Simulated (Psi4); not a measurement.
The Psi4 input:
```
memory 2 GB

molecule {
0 1
  F    -1.25521109   -0.59016274   -1.10733380
  C    -0.81788382    0.01960982   -0.02293889
  F    -1.31527921   -0.58708967    1.03701563
  F    -1.24067541    1.26863000   -0.03657222
  Br    1.12022270   -0.02685878    0.03141848
}

set basis 3-21g

energy('blyp')
print_variables()
```

**Question.** What does this run give for the number of basis functions, total energy, dipole moment, nuclear repulsion energy?

**Answer.** 
| Property | Result |
|---|---|
| number of basis functions | 59 |
| total energy | -2897.5232 Eh |
| dipole moment | 0.03 D |
| nuclear repulsion energy | 367.8863 Eh |
